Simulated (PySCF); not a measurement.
C3H6BClTe.
Cartesian coordinates in Å at the PBE0-D3(BJ)/def2-SVP level; atoms count from 1:
```xyz
12
C3H6BClTe angstrom
C      2.465   -0.522   -0.853
C      1.156   -0.547   -0.602
Te     0.362   -0.470    1.349
C     -1.150    1.066    0.903
B     -2.104   -0.065    0.468
Cl    -2.295   -0.478   -1.252
H      2.831   -0.639   -1.878
H      3.218   -0.391   -0.069
H      0.408   -0.677   -1.392
H     -0.724    1.754    0.164
H     -1.351    1.558    1.863
H     -2.812   -0.643    1.253
```

Level of theory: PBE0-D3(BJ)/def2-SVP geometry optimisation, gas phase, def2 core potentials past Kr in PySCF.

**Question.** Which atoms are bound to Te3, and at what distances?

**Answer.** 2 atoms: C2 2.108 Å, C4 2.201 Å. The nearest atom not counted as bound is B5, at 2.65 Å.

**Question.** What is the shape at Te3?

**Answer.** Bent: angle 95.6°. The Te–C distances aren't all alike: 2.108 to 2.201 Å.

**Question.** What are the other bond lengths?

**Answer.** C1=C2 1.332 Å; C4–B5 1.542 Å; B5–Cl6 1.779 Å; C1–H7 1.095 Å; C1–H8 1.095 Å; C2–H9 1.096 Å; C4–H10, C4–H11 1.097 Å; B5–H12 1.205 Å.

**Question.** Give some angles away from the centre.

**Answer.** C1–C2–Te3 122.9°, Te3–C4–B5 88.3°, C4–B5–Cl6 120.7°.

**Question.** What are the rotational constants (commonest isotopes, rigid rotor)?

**Answer.** A = 2270, B = 1063, C = 794.5 MHz: an asymmetric top.

Point group: C1 (no symmetry element, even within 0.4 Å). Charge 0, singlet. Stationary, but not proved a minimum.

On one thread, Intel Xeon Platinum 8259CL at 2.50 GHz (x86_64), shared host, this took 3.3 min wall and 0.54 GiB of memory at its peak. That covers the optimisation of the geometry.

One conformer stands for the species.
